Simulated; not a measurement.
Program: an electronic-structure code.

Input:

```yaml
crystal:
  periodic: [false, false, false]
  atoms:
    - { symbol: C, position_ang: [-0.88866, 1.737753, 0.820733] }
    - { symbol: Si, position_ang: [0.280841, 0.710931, 1.90911] }
    - { symbol: Al, position_ang: [0.916714, -1.375046, 0.784968] }
    - { symbol: O, position_ang: [0.526387, -1.472364, -0.876995] }
    - { symbol: Si, position_ang: [0.050612, -1.250226, -2.441945] }
    - { symbol: H, position_ang: [-1.826906, 1.191755, 0.632835] }
    - { symbol: H, position_ang: [-1.141357, 2.697226, 1.299162] }
    - { symbol: H, position_ang: [-0.42428, 1.950447, -0.155218] }
    - { symbol: H, position_ang: [-0.368888, 0.434544, 3.231842] }
    - { symbol: H, position_ang: [1.510583, 1.515063, 2.214831] }
    - { symbol: H, position_ang: [1.650933, -2.632566, 1.410127] }
    - { symbol: H, position_ang: [-1.136319, -2.102872, -2.744467] }
    - { symbol: H, position_ang: [-0.319421, 0.178529, -2.680376] }
    - { symbol: H, position_ang: [1.156763, -1.612474, -3.375607] }
basis:
  gaussian: { orbitals: def2-SVP }
hamiltonian:
  xc: b3lyp
  dispersion: d4
neb:
  order_check: false
  images: 4
  f_tol: 0.05
  max_iterations: 8
  climbing: false
  final_atoms:
    - { symbol: C, position_ang: [-1.30716869, 1.63155734, 1.12587781] }
    - { symbol: Si, position_ang: [0.36169243, 0.7211258, 1.1958561] }
    - { symbol: Al, position_ang: [0.29464864, -1.40872548, 0.00099451] }
    - { symbol: O, position_ang: [1.56602448, -1.51785511, -1.37057897] }
    - { symbol: Si, position_ang: [0.27707887, -1.02195165, -2.69020069] }
    - { symbol: H, position_ang: [-2.09954521, 1.04508289, 1.61779513] }
    - { symbol: H, position_ang: [-1.24126705, 2.60701712, 1.63352301] }
    - { symbol: H, position_ang: [-1.61195394, 1.8084099, 0.0824144] }
    - { symbol: H, position_ang: [0.74573586, 0.53350363, 2.63425133] }
    - { symbol: H, position_ang: [1.41872952, 1.59041377, 0.58589237] }
    - { symbol: H, position_ang: [-0.03014477, -2.87615002, 0.50912057] }
    - { symbol: H, position_ang: [-0.79637189, -1.24260044, -1.4448515] }
    - { symbol: H, position_ang: [0.38666638, 0.44848489, -2.28562363] }
  initial_path: idpp
```

Run as:

```bash
$ dft run input.yaml --threads 2 --pin off --max-ram 3072MiB --backend cpu --events-out ev --progress --plain --runs-dir out
```

Problem. Does this input run?

Solution. The program refused the input.

```
Error: invalid value for `neb.final_atoms`: lists 13 atoms but crystal.atoms has 14 — the final endpoint must contain the same atoms in the same order
```

The B3LYP-D4/def2-SVP path search behind this (14 atoms in its input) lasted 0.03 s of wall time on 2 threads of AMD EPYC 9R14 (Zen 4). The host was shared, so the time is rough. The program was a development build.
